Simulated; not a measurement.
Gas-phase electronic energies from the program, PBE0-D4/def2-TZVP geometries. CCSD(T)/CBS is the MP2 limit (def2-TZVPP, def2-QZVPP) plus CCSD(T) − MP2 in def2-TZVPP, frozen cores. This one scheme is used for every species. Functionals use def2-TZVPP. Each species was taken in one conformer, which may not be the lowest.

Reaction (redistribution): `C[SiH](O)[SiH2]O` + `O[SiH](F)O[SiH2]F` → `C[Si@H](O)O[Si@@H](O)F` + `O[SiH2][SiH2]F`

`C[SiH](O)[SiH2]O`:

Cartesian coordinates in Å:
```
C 0.194 1.075 -1.849
Si 0.292 -0.399 -0.717
O 1.852 -0.562 -0.185
Si -0.977 -0.205 1.256
O 0.075 -0.886 2.355
H 0.886 0.954 -2.687
H 0.451 1.996 -1.321
H -0.815 1.180 -2.257
H -0.134 -1.614 -1.474
H 1.935 -0.888 0.716
H -1.287 1.206 1.640
H -2.281 -0.932 1.248
H -0.191 -0.923 3.275
```

`O[SiH](F)O[SiH2]F`:

Z-matrix (Å, degrees):
```
Si
F 1 1.591
O 1 1.622 2 106.8
O 1 1.618 2 110.6 3 -120.9
H 1 1.465 2 109.0 3 121.1
Si 3 1.622 1 150.9 2 39.1
H 4 0.958 1 120.2 2 65.0
F 6 1.592 3 109.2 1 54.8
H 6 1.478 3 110.4 1 -63.2
H 6 1.476 3 108.4 1 172.2
```

`C[Si@H](O)O[Si@@H](O)F`:

Z-matrix (Å, degrees):
```
C
Si 1 1.844
H 1 1.092 2 111.0
H 1 1.092 2 110.7 3 -120.5
H 1 1.093 2 110.3 3 119.9
O 2 1.659 1 108.0 3 -64.9
O 2 1.640 1 110.0 3 177.2
H 2 1.484 1 113.4 3 56.2
H 6 0.958 2 117.1 1 144.7
Si 7 1.626 2 135.0 1 103.2
O 10 1.624 7 111.1 2 -18.2
F 10 1.591 7 107.1 2 102.4
H 10 1.467 7 111.4 2 -140.3
H 11 0.964 10 115.7 7 31.8
```

`O[SiH2][SiH2]F`:

Cartesian coordinates in Å:
```
O 0.363 0.615 1.794
Si -0.655 0.421 0.506
Si 0.637 -0.668 -1.124
F -0.286 -0.910 -2.419
H 0.026 1.050 2.578
H -1.158 1.731 0.000
H -1.851 -0.394 0.868
H 1.120 -1.993 -0.657
H 1.804 0.150 -1.546
```

| level | ΔE (eV) |
| --- | --- |
| r2SCAN-D4 | -0.10 |
| HF/def2-QZVPP | -0.05 |

(1) What does CCSD(T)/CBS give? (An estimate is asked.)

Largest T1 diagnostic among the species: 0.012.

## Answers

(1) Computed: -0.08 eV. The listed levels differ from it by -0.02, 0.03 eV.

CCSD(T)/CBS has its own doubt, a few kJ/mol and more with outer-core shells, so smaller differences from it don't rank the levels.

Wall-clock times of runs on species here (9 to 14 atoms): PBE0-D4/def2-TZVPP single point (4 runs), 2.7 to 10 s each on 2 to 4 threads, plus one NVIDIA H100 GPU for one of the runs; MP2/def2-QZVPP single point (3 runs), 14 to 26 s each on 2 to 4 threads, plus one NVIDIA H100 GPU for one of the runs; PBE0-D4/def2-TZVP relaxation (4 runs), 22 s to 1.8 min each on 2 to 4 threads, plus one NVIDIA H100 GPU for one of the runs; PBE0-D4/def2-TZVP vibrational analysis, 2.1 min on 4 threads. They ran on various AMD EPYC and Arm Neoverse processors. The hosts and some GPUs were shared with other jobs. The program was a development build.
